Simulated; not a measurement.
Consider the formal exchange of groups at a B–C bond: `OBC[SiH3]` + `[CH3][AlH][Cl]` → `[CH3][Al]([Cl])[BH]O` + `C[SiH3]`.

Calculated with an electronic-structure code (gas phase, PBE0-D4/def2-TZVP geometries, no zero-point term in ΔE). CCSD(T)/CBS adds triple-zeta CCSD(T) − MP2 to the extrapolated MP2 energy (def2 sets, frozen cores). This one scheme is used for every species. Functionals use def2-TZVPP. B3LYP here is the variant with VWN-RPA as its local correlation; programs differ in this. Each species was taken in one conformer, which may not be the lowest.

`OBC[SiH3]`:

Z-matrix (Å, degrees):
```
C
B 1 1.552
Si 1 1.880 2 110.9
H 1 1.095 2 111.3 3 -117.5
H 1 1.095 2 112.1 3 119.8
O 2 1.358 1 119.0 3 -96.6
H 2 1.205 1 121.8 3 81.3
H 3 1.488 1 110.6 2 -57.6
H 3 1.488 1 110.5 2 -177.4
H 3 1.487 1 110.7 2 62.4
H 6 0.960 2 113.1 1 177.8
```

`[CH3][AlH][Cl]`:

Z-matrix (Å, degrees):
```
C
Al 1 1.938
H 1 1.091 2 112.6
H 1 1.095 2 110.5 3 121.1
H 1 1.095 2 110.6 3 -121.2
Cl 2 2.105 1 119.4 3 0.3
H 2 1.579 1 124.6 3 -179.6
```

`[CH3][Al]([Cl])[BH]O`:

Cartesian coordinates in Å:
```
C 0.853 1.743 0.410
Al 0.103 0.296 -0.655
Cl -0.114 0.713 -2.725
B -0.494 -1.675 -0.056
O -1.645 -1.814 0.647
H 0.262 2.656 0.288
H 0.899 1.506 1.476
H 1.868 1.980 0.072
H 0.129 -2.678 -0.322
H -1.861 -2.727 0.863
```

`C[SiH3]`:

```xyz
8

C    -0.569   -0.659    0.465
Si    0.509    0.590   -0.417
H    -0.225   -1.677    0.267
H    -1.606   -0.580    0.132
H    -0.546   -0.497    1.545
H     1.922    0.479    0.037
H     0.040    1.976   -0.143
H     0.474    0.369   -1.888
```

```json
{"level": "PBE-D4", "ΔE (kcal/mol)": "11.2", "difference from CCSD(T)/CBS": "-1.5"}
{"level": "r2SCAN-D4", "ΔE (kcal/mol)": "13.4", "difference from CCSD(T)/CBS": "0.7"}
{"level": "PBE0-D4", "ΔE (kcal/mol)": "12.1", "difference from CCSD(T)/CBS": "-0.6"}
{"level": "B3LYP-D4", "ΔE (kcal/mol)": "12.3", "difference from CCSD(T)/CBS": "-0.4"}
{"level": "ωB97X-V", "ΔE (kcal/mol)": "12.7", "difference from CCSD(T)/CBS": "0.0"}
{"level": "ωB97M-V", "ΔE (kcal/mol)": "13.7", "difference from CCSD(T)/CBS": "1.0"}
{"level": "B2PLYP", "ΔE (kcal/mol)": "12.7", "difference from CCSD(T)/CBS": "0.0"}
{"level": "PBE", "ΔE (kcal/mol)": "10.9", "difference from CCSD(T)/CBS": "-1.8"}
{"level": "r2SCAN", "ΔE (kcal/mol)": "13.4", "difference from CCSD(T)/CBS": "0.7"}
{"level": "PBE0", "ΔE (kcal/mol)": "11.9", "difference from CCSD(T)/CBS": "-0.8"}
{"level": "B3LYP", "ΔE (kcal/mol)": "11.8", "difference from CCSD(T)/CBS": "-0.9"}
{"level": "HF/def2-TZVPP", "ΔE (kcal/mol)": "13.4", "difference from CCSD(T)/CBS": "0.7"}
{"level": "MP2/def2-TZVPP", "ΔE (kcal/mol)": "14.3", "difference from CCSD(T)/CBS": "1.6"}
{"level": "SCS-MP2/def2-TZVPP", "ΔE (kcal/mol)": "13.5", "difference from CCSD(T)/CBS": "0.8"}
{"level": "CCSD/def2-TZVPP", "ΔE (kcal/mol)": "12.8", "difference from CCSD(T)/CBS": "0.1"}
{"level": "CCSD(T)/def2-TZVPP", "ΔE (kcal/mol)": "12.7", "difference from CCSD(T)/CBS": "0.0"}
{"level": "HF/def2-QZVPP", "ΔE (kcal/mol)": "13.4", "difference from CCSD(T)/CBS": "0.7"}
{"level": "MP2/def2-QZVPP", "ΔE (kcal/mol)": "14.3", "difference from CCSD(T)/CBS": "1.6"}
{"level": "SCS-MP2/def2-QZVPP", "ΔE (kcal/mol)": "13.5", "difference from CCSD(T)/CBS": "0.8"}
{"level": "HF/CBS(def2)", "ΔE (kcal/mol)": "13.4", "difference from CCSD(T)/CBS": "0.7"}
{"level": "MP2/CBS(def2)", "ΔE (kcal/mol)": "14.3", "difference from CCSD(T)/CBS": "1.6"}
{"level": "CCSD/CBS(def2)", "ΔE (kcal/mol)": "12.7", "difference from CCSD(T)/CBS": "0.0"}
{"level": "CCSD(T)/CBS", "ΔE (kcal/mol)": "12.7", "difference from CCSD(T)/CBS": "0"}
```

Largest T1 diagnostic among the species: 0.012.

From PBE to PBE0 (25 % exact exchange), in def2-TZVPP and without D4, ΔE moves by +1.0 kcal/mol.

CCSD(T)/CBS has its own doubt, a few kJ/mol and more with outer-core shells, so smaller differences from it don't rank the levels.

Wall times of runs on species here (7 to 11 atoms): PBE-D4/def2-TZVPP single point (4 runs), 0.75 to 3.7 s each; B3LYP-D4/def2-TZVPP single point (4 runs), 0.9 to 7 s each; B97M-V/def2-TZVPP single point (3 runs), 2.5 to 11 s each; wB97M-V/def2-TZVPP single point (4 runs), 2.7 to 15 s each; CCSD(T)/def2-TZVPP single point (4 runs), 3.9 s to 3.9 min each; PBE0-D4/def2-TZVP relaxation (4 runs), 2.9 s to 3.3 min each. They ran on 2 to 4 threads of various Arm Neoverse and Intel Xeon processors (where recorded). Some hosts were shared with other jobs. The program was a development build.
